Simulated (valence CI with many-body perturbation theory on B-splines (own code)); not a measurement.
**Level structure of Cf LXXXVI**

Method: relativistic CI+MBPT: three valence electrons over a frozen Dirac-Fock core [Ne], a basis of 11 s, 11 p, 10 d, 8 f, 5 g, 2 h functions for each j, with the one-electron correlation potential Σ1 (screened to all orders), the two-electron term Σ2, the three-electron term Σ3, Breit, model QED; selected single and double excitations, second order for the rest, scaled by the run's own slope (own B-spline code, finite nucleus).

The last digits are not significant, and no measured levels were compared; by estimate large intervals hold to a few tenths of a per cent, small ones and those within an open d or f shell to about a per cent.

Levels 136 to 157 of 157, with energies above the lowest level, (3s^2 3p1/2) J=1/2. "Leading %" is the weight of the configuration and term that name the level; weights of strongly mixed levels are sums over their largest components and can fall short. In the jj column 3d3/2^4 stands for four electrons in 3d with j = 3/2. Lifetimes count E1, E2, E3, M1 and M2 decay at the calculated energies, and are blank where another channel may lead or the interval is too uncertain; long ones can be off by a factor of two.

| No. | Configuration | Term | J | E (× 10³ cm⁻¹) | Leading % | Leading jj | Lifetime | g |
| --- | --- | --- | --- | --- | --- | --- | --- | --- |
| 136 | 3d³ | ²D | 5/2 | 49956 | 53 | 3d3/2^2 3d5/2 (99 %) | 21.0 fs | 1.177 |
| 137 | 3s²4s | ²S | 1/2 | 50134 | 99 | 3s^2 4s (99 %) | 3.51 fs | 1.983 |
| 138 | 3s²4p | ²P° | 1/2 | 51098 | 99 | 3s^2 4p1/2 (99 %) | 12.1 fs | 0.653 |
| 139 | 3d³ | ⁴F | 7/2 | 51883 | 74 | 3d3/2 3d5/2^2 (100 %) | 40.0 fs | 1.126 |
| 140 | 3d³ | ⁴F | 9/2 | 51931 | 47 | 3d3/2 3d5/2^2 (100 %) | 41.8 fs | 1.111 |
| 141 | 3s3p4s | ⁴P° | 1/2 | 51993 | 84 | 3s 3p1/2 4s (99 %) | 4.05 fs | 2.335 |
| 142 | 3d³ | ²H | 11/2 | 52025 | 100 | 3d3/2 3d5/2^2 (100 %) | 45.4 fs | 1.066 |
| 143 | 3d³ | ⁴P | 3/2 | 52028 | 40 | 3d3/2 3d5/2^2 (100 %) | 39.4 fs | 1.073 |
| 144 | 3d³ | ⁴P | 5/2 | 52061 | 46 | 3d3/2 3d5/2^2 (100 %) | 37.5 fs | 1.321 |
| 145 | 3d³ | ²P | 1/2 | 52065 | 55 | 3d3/2 3d5/2^2 (100 %) | 38.3 fs | 1.547 |
| 146 | 3s3p4s | ⁴P° | 3/2 | 52160 | 57 | 3s 3p1/2 4s (100 %) | 3.73 fs | 1.533 |
| 147 | 3d³ | ²F | 7/2 | 52166 | 73 | 3d3/2 3d5/2^2 (100 %) | 41.8 fs | 1.058 |
| 148 | 3d³ | ²F | 5/2 | 52192 | 49 | 3d3/2 3d5/2^2 (100 %) | 40.9 fs | 1.056 |
| 149 | 3s3p4s | ²P° | 1/2 | 52309 | 95 | 3s 3p1/2 4s (100 %) | 4.27 fs | 0.724 |
| 150 | 3d³ | ²D | 3/2 | 52469 | 86 | 3d3/2 3d5/2^2 (99 %) | 40.4 fs | 0.826 |
| 151 | 3s3p4p | ⁴D | 1/2 | 52882 | 71 | 3s 3p1/2 4p1/2 (100 %) | 6.27 fs | 0.283 |
| 152 | 3s3p4p | ⁴D | 3/2 | 53051 | 38 | 3s 3p1/2 4p1/2 (100 %) | 3.84 fs | 1.088 |
| 153 | 3s3p4p | ⁴P | 1/2 | 53253 | 44 | 3s 3p1/2 4p1/2 (100 %) | 5.79 fs | 1.898 |
| 154 | 3d³ | ²G | 9/2 | 54335 | 46 | 3d5/2^3 (100 %) | 291 fs | 1.165 |
| 155 | 3p²4s | ⁴P | 1/2 | 54525 | 45 | 3p1/2^2 4s (99 %) | 4.48 fs | 1.981 |
| 156 | 3d³ | ²P | 3/2 | 54531 | 46 | 3d5/2^3 (100 %) | 251 fs | 1.163 |
| 157 | 3d³ | ²D | 5/2 | 54656 | 56 | 3d5/2^3 (99 %) | 240 fs | 1.166 |

Timing: the calculation behind this took 63 s of wall time on one thread of Arm Neoverse V1. The host was shared, so the time is rough.
